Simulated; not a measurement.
Born–Oppenheimer molecular dynamics of CH$_{8}$AlClSi (12 atoms, charge 0, multiplicity 1). It starts from a rough guess of a transition structure, not a stationary point.

These are results of UKS LDA/6-31G, not measurements.

```json
{"ensemble": "NVE (velocity Verlet)", "time step": "0.5 fs", "steps asked": "150", "starting velocities drawn for": "600 K", "seed": "960545"}
```

First frame:

```xyz
12
Properties=species:S:1:pos:R:3
Al -0.874 -0.548 0.124
H -1.600 1.309 -0.094
C 0.027 -0.958 1.833
Cl -2.325 -1.594 -0.806
H -0.764 1.077 -0.559
Si 0.842 0.789 -1.491
H 0.998 -1.422 1.630
H 0.235 -0.042 2.391
H -0.525 -1.637 2.493
H 1.615 1.899 -0.898
H 1.892 -0.200 -1.809
H 0.479 1.325 -2.816
```

(1) What does the run give?

(2) What happens to the structure?

(3) How do temperature and energy run in time?

Results:

(1) All steps were run.

* steps done: 150
* time covered: 75 fs
* mean temperature over the second half: 1289 K
* spread of the potential energy over the second half: 16.7 meV per atom
* mean potential energy of the second half above the start: -74.2 meV per atom

The conserved energy stayed within 0.15 meV per atom of its start (net change 0.044 meV per atom), so the integration is sound. The kinetic energy rose, since the run started high on the potential surface and went downhill. It ends in pieces (CH6AlClSi + H2), so much of that is their flight and rotation, not heat. A run of 0.075 ps of so small a system gives no equilibrium averages. The orbitals were unrestricted but ended closed-shell. Limits of this set-up: no polarisation functions.

(2) The planned step would form Al1–Si6, H2–H5 and break Al1–H2, H5–Si6. These pairs go: Al1–Si6 2.71 → 2.65 Å, H2–H5 0.98 → 0.81 Å, Al1–H2 2.01 → 8.13 Å, H5–Si6 1.88 → 9.03 Å. In the last frame they stand as after the step (other bonds may differ from the relaxed reactants and products). Also parted: Al1–H5 1.77 → 8.65 Å. It ends as CH6AlClSi + H2. Pairs count as bonded within 1.25 times the sum of covalent radii (0.12 Å more for H–H). Another seed would give other details.

(3) 
```tsv
time (fs)	T (K)	potential energy less start (eV)	conserved less start (meV/atom)
0	600	0.000	0.00
6	438	0.210	0.12
12	1120	-0.672	-0.03
18	1518	-1.187	-0.02
24	1430	-1.072	0.04
30	1173	-0.739	0.06
36	1058	-0.592	0.03
42	1140	-0.697	0.03
48	1287	-0.888	0.04
54	1397	-1.029	0.08
60	1503	-1.167	0.00
66	1399	-1.033	0.03
72	1098	-0.642	0.07
```

Run time: 8 min on 1 thread of Arm Neoverse V1, with other jobs on the host, peak memory 0.13 GiB.
